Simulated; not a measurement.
Reactions of BClH2OS, SMILES `OB(S)Cl`.

Gas-phase electronic energies from the program, PBE0-D4/def2-TZVP geometries. CCSD(T)/CBS adds triple-zeta CCSD(T) − MP2 to the extrapolated MP2 energy (def2 sets, frozen cores). This one scheme is used for every species, atoms too. DFT in def2-TZVPP. B3LYP here is the variant with VWN-RPA as its local correlation; programs differ in this. No spin–orbit coupling; open shells (•) take unrestricted orbitals. Spin–orbit coupling would lower the free atoms: a little for B, Cl, O, S. One conformer a species, not always the lowest.

| reaction | B2PLYP (kcal/mol) | CCSD/CBS(def2) (kcal/mol) | ωB97X-V (kcal/mol) | B3LYP-D4 (kcal/mol) |
| --- | --- | --- | --- | --- |
| `OB(S)Cl` + H₂ → `SBCl` + H₂O | 24.0 | 22.5 | 24.5 | 24.7 |
| `OB(S)Cl` + CH₃OH → `COB(S)Cl` + H₂O | -0.9 | -1.9 | -1.1 | -1.5 |
| `OB(S)Cl` + H₂S → `SB(S)Cl` + H₂O | 15.0 | 13.9 | 14.9 | 14.5 |
| `OB(S)Cl` + `BNC` → `CNBB(O)S` + HCl | 25.5 | 24.3 | 24.6 | 24.5 |
| `OB(S)Cl` → B• + Cl• + 2 H• + O• + S• | 528.9 | 524.2 | 537.5 | 532.5 |
| `OB(S)Cl` + `O=CO` → `O=COB(O)S` + HCl | -4.1 | -4.9 | -4.1 | -4.6 |
| `OB(S)Cl` + `O[SiH3]` → `[SiH3]OB(S)Cl` + H₂O | 1.1 | -0.5 | 0.8 | -0.2 |
| `OB(S)Cl` + `CF` → `OB(Cl)CF` + H₂S | 18.6 | 17.9 | 17.7 | 18.2 |
| `OB(S)Cl` → `S[B]Cl`• + `[OH]`• | 145.6 | 146.5 | 148.1 | 144.0 |
| `OB(S)Cl` + CH₃OH → `COB(O)S` + HCl | -10.1 | -10.6 | -10.2 | -10.5 |

Give the CCSD(T)/CBS values in the same order. (Estimate.)

The program gave: 23.2, -2.3, 12.9, 23.9, 534.8, -4.7, -0.6, 18.4, 148.9, -10.3 kcal/mol.

Largest T1 diagnostic: 0.016, for `S[B]Cl`•.

Wall times of runs on species here (2 to 13 atoms): PBE0-D4/def2-TZVPP single point (20 runs), 0.05 to 4.3 s each; PBE0-D4/def2-TZVP vibrational analysis (18 runs), 0.15 s to 4.1 min each. They ran on 2 to 4 threads of various AMD EPYC and Arm Neoverse processors (where recorded). Some hosts were shared with other jobs. The program was a development build.
